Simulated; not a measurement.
Coupled-cluster diagnostics for W(NH)2(CH2SiH3)2 (C2H12N2Si2W).

Geometry of the singlet (r2SCAN-D4/def2-SVP):

```xyz
19

W    -0.013    0.028   -0.228
N     1.322   -0.695   -1.124
H     1.829   -0.925   -1.976
N    -1.204    0.838   -1.243
H    -1.581    1.146   -2.136
C     0.819    1.491    1.058
Si    1.786    2.905    0.280
H    -0.019    1.918    1.644
H     1.496    0.951    1.752
H     2.974    2.380   -0.457
H     0.927    3.667   -0.677
H     2.275    3.865    1.322
C    -1.009   -1.543    0.784
Si   -1.724   -2.945   -0.248
H    -0.273   -1.977    1.491
H    -1.830   -1.081    1.368
H    -2.711   -2.421   -1.239
H    -0.636   -3.654   -0.986
H    -2.428   -3.948    0.615
```

In the def2 sets W takes a core potential; there is no spin–orbit coupling. Correlated methods freeze 14 core orbitals; core or outer-core shells of W are correlated, in sets that lack core-valence functions.

Task: Estimate the CCSD(T) correlation energy, the shares of MP2 and (T), T1 and the reference's ⟨S²⟩ for: charge 0, singlet, own geometry in def2-SVP; and the rough time on 4 threads of Arm Neoverse V1 on a shared host.

Result: 
```tsv
state	basis	correlation (eV)	MP2 share (%)	(T) share (%)	T1	⟨S²⟩ (pure)	wall time
charge 0, singlet, own geometry	def2-SVP	-35.892	93.9	4.5	0.018	0.00 (0.00)	2.5 min
```
Customary marks for T1 are 0.02 (closed shells), 0.045 (open shells) and about 0.05 (3d metals). T1 stays under 0.02 throughout.
